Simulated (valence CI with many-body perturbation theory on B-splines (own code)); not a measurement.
Values are calculated unless marked as measured or tabulated.
## Energy levels of Fl⁶⁴⁺

Method: relativistic CI+MBPT: four valence electrons over a frozen Dirac-Fock core [Kr] 4d10, radial functions for each j: 8 s, 8 p, 9 d, 9 f, 6 g, 3 h, 2 i, with the one-electron correlation potential Σ1 (screened to all orders), the two-electron term Σ2, the three-electron term Σ3, Breit, model QED; selected single and double excitations, second order for the rest, scaled by the run's own slope (own B-spline code, finite nucleus).

No measured spectrum was set against this ion. As an estimate, large intervals hold to a few tenths of a per cent, small ones and those within an open d or f shell to about a per cent. Only levels of the ground parity were solved; by the run's estimate the other parity begins above the list, which can be wrong where configurations are misplaced. The start configuration was taken from a lighter ion of the sequence.

Levels 1 to 45 of 62, with energies above the lowest level, (4f5/2^4) J=4. "Leading %" is the weight of the configuration and term that name the level; weights of strongly mixed levels are sums over their largest components and can fall short. In the jj column 3d3/2^4 stands for four electrons in 3d with j = 3/2.

| No. | Configuration | Term | J | E (eV) | Leading % | Second component | g | Leading jj |
| --- | --- | --- | --- | --- | --- | --- | --- | --- |
| 1 | 4f⁴ | ³H | 4 | 0.00 | 41 | 32 % 4f⁴ ⁵I | 0.800 | 4f5/2^4 (98 %) |
| 2 | 4f⁴ | ³F | 2 | 7.50 | 40 | 16 % 4f⁴ ³D | 0.846 | 4f5/2^4 (99 %) |
| 3 | 4f⁴ | ³P | 0 | 24.61 | 61 | 24 % 4f⁴ ⁵D |  | 4f5/2^4 (99 %) |
| 4 | 4f⁴ | ⁵I | 5 | 43.42 | 62 | 30 % 4f⁴ ³H | 0.949 | 4f5/2^3 4f7/2 (98 %) |
| 5 | 4f⁴ | ⁵I | 4 | 47.50 | 38 | 20 % 4f⁴ ³F | 0.937 | 4f5/2^3 4f7/2 (98 %) |
| 6 | 4f⁴ | ⁵F | 1 | 49.64 | 55 | 37 % 4f⁴ ³D | 0.287 | 4f5/2^3 4f7/2 (99 %) |
| 7 | 4f⁴ | ³K | 6 | 50.47 | 44 | 21 % 4f⁴ ⁵I | 0.957 | 4f5/2^3 4f7/2 (97 %) |
| 8 | 4f⁴ | ³L | 7 | 51.17 | 39 | 32 % 4f⁴ ³K | 0.970 | 4f5/2^3 4f7/2 (98 %) |
| 9 | 4f⁴ | ³G | 3 | 51.63 | 48 | 19 % 4f⁴ ³F | 0.928 | 4f5/2^3 4f7/2 (99 %) |
| 10 | 4f⁴ | ³M | 8 | 51.64 | 36 | 28 % 4f⁴ ¹L | 0.981 | 4f5/2^3 4f7/2 (99 %) |
| 11 | 4f⁴ | ⁵G | 2 | 52.21 | 37 | 18 % 4f⁴ ³D | 0.788 | 4f5/2^3 4f7/2 (99 %) |
| 12 | 4f⁴ | ³F | 3 | 53.31 | 35 | 34 % 4f⁴ ⁵G | 1.073 | 4f5/2^3 4f7/2 (100 %) |
| 13 | 4f⁴ | ³P | 2 | 55.39 | 30 | 21 % 4f⁴ ¹D | 1.254 | 4f5/2^3 4f7/2 (98 %) |
| 14 | 4f⁴ | ³I | 5 | 58.14 | 25 | 24 % 4f⁴ ¹H | 1.030 | 4f5/2^3 4f7/2 (98 %) |
| 15 | 4f⁴ | ³F | 4 | 62.72 | 30 | 27 % 4f⁴ ¹G | 1.090 | 4f5/2^3 4f7/2 (98 %) |
| 16 | 4f⁴ | ⁵D | 1 | 66.59 | 55 | 45 % 4f⁴ ³P | 1.489 | 4f5/2^3 4f7/2 (99 %) |
| 17 | 4f⁴ | ³H | 6 | 70.38 | 28 | 25 % 4f⁴ ¹I | 1.026 | 4f5/2^3 4f7/2 (98 %) |
| 18 | 4f⁴ | ³G | 4 | 70.72 | 25 | 21 % 4f⁴ ³H | 1.048 | 4f5/2^3 4f7/2 (95 %) |
| 19 | 4f⁴ | ³F | 3 | 75.17 | 29 | 19 % 4f⁴ ³D | 1.106 | 4f5/2^3 4f7/2 (96 %) |
| 20 | 4f⁴ | ³H | 5 | 75.29 | 28 | 24 % 4f⁴ ³G | 1.060 | 4f5/2^3 4f7/2 (93 %) |
| 21 | 4f⁴ | ⁵D | 2 | 75.50 | 26 | 20 % 4f⁴ ³P | 1.205 | 4f5/2^3 4f7/2 (94 %) |
| 22 | 4f⁴ | ⁵I | 6 | 90.69 | 65 | 20 % 4f⁴ ³K | 1.024 | 4f5/2^2 4f7/2^2 (98 %) |
| 23 | 4f⁴ | ⁵I | 7 | 94.84 | 44 | 31 % 4f⁴ ³L | 1.040 | 4f5/2^2 4f7/2^2 (97 %) |
| 24 | 4f⁴ | ³M | 8 | 96.32 | 39 | 34 % 4f⁴ ³K | 1.048 | 4f5/2^2 4f7/2^2 (98 %) |
| 25 | 4f⁴ | ³H | 4 | 97.41 | 24 | 22 % 4f⁴ ⁵F | 0.990 | 4f5/2^2 4f7/2^2 (98 %) |
| 26 | 4f⁴ | ⁵I | 5 | 97.45 | 23 | 21 % 4f⁴ ³G | 1.079 | 4f5/2^2 4f7/2^2 (97 %) |
| 27 | 4f⁴ | ⁵F | 2 | 98.70 | 61 | 32 % 4f⁴ ¹D | 0.979 | 4f5/2^2 4f7/2^2 (99 %) |
| 28 | 4f⁴ | ³G | 3 | 99.28 | 42 | 28 % 4f⁴ ⁵F | 0.962 | 4f5/2^2 4f7/2^2 (99 %) |
| 29 | 4f⁴ | ³P | 1 | 100.82 | 62 | 27 % 4f⁴ ⁵F | 0.998 | 4f5/2^2 4f7/2^2 (99 %) |
| 30 | 4f⁴ | ³M | 9 | 100.95 | 74 | 26 % 4f⁴ ³L | 1.026 | 4f5/2^2 4f7/2^2 (100 %) |
| 31 | 4f⁴ | ⁵S | 2 | 101.12 | 44 | 20 % 4f⁴ ¹D | 1.325 | 4f5/2^2 4f7/2^2 (98 %) |
| 32 | 4f⁴ | ³L | 8 | 101.90 | 57 | 35 % 4f⁴ ¹L | 1.006 | 4f5/2^2 4f7/2^2 (99 %) |
| 33 | 4f⁴ | ³F | 4 | 102.59 | 40 | 21 % 4f⁴ ⁵F | 1.202 | 4f5/2^2 4f7/2^2 (98 %) |
| 34 | 4f⁴ | ³I | 6 | 103.90 | 40 | 34 % 4f⁴ ³H | 1.020 | 4f5/2^2 4f7/2^2 (99 %) |
| 35 | 4f⁴ | ³P | 0 | 103.92 | 89 | 10 % 4f⁴ ⁵D |  | 4f5/2^2 4f7/2^2 (99 %) |
| 36 | 4f⁴ | ³H | 5 | 104.17 | 34 | 30 % 4f⁴ ³I | 1.022 | 4f5/2^2 4f7/2^2 (98 %) |
| 37 | 4f⁴ | ⁵G | 4 | 104.29 | 42 | 15 % 4f⁴ ¹G | 1.097 | 4f5/2^2 4f7/2^2 (96 %) |
| 38 | 4f⁴ | ³F | 2 | 104.35 | 37 | 30 % 4f⁴ ⁵G | 0.719 | 4f5/2^2 4f7/2^2 (99 %) |
| 39 | 4f⁴ | ³I | 7 | 105.45 | 34 | 31 % 4f⁴ ¹K | 1.025 | 4f5/2^2 4f7/2^2 (98 %) |
| 40 | 4f⁴ | ³D | 3 | 105.46 | 35 | 35 % 4f⁴ ³F | 1.159 | 4f5/2^2 4f7/2^2 (98 %) |
| 41 | 4f⁴ | ¹I | 6 | 106.63 | 33 | 26 % 4f⁴ ³I | 1.054 | 4f5/2^2 4f7/2^2 (97 %) |
| 42 | 4f⁴ | ¹N | 10 | 108.11 | 61 | 39 % 4f⁴ ³M | 1.027 | 4f5/2^2 4f7/2^2 (99 %) |
| 43 | 4f⁴ | ³H | 4 | 110.11 | 40 | 30 % 4f⁴ ³F | 1.085 | 4f5/2^2 4f7/2^2 (99 %) |
| 44 | 4f⁴ | ³H | 5 | 110.62 | 31 | 20 % 4f⁴ ³I | 1.057 | 4f5/2^2 4f7/2^2 (96 %) |
| 45 | 4f⁴ | ³K | 6 | 111.51 | 42 | 26 % 4f⁴ ³H | 1.056 | 4f5/2^2 4f7/2^2 (98 %) |

Where two levels of one J and parity lie close, their mixing, g and order are uncertain.

The ionisation energy to 4f³ ⁴I°9/2 of the next ion comes out as 4291.6 eV. All 62 levels together are meant to be complete up to 137.45 eV.

Time and hardware: the calculation behind this took 3.7 min on one thread of Intel Xeon at 2.3 GHz. The host was shared, so the time is rough.
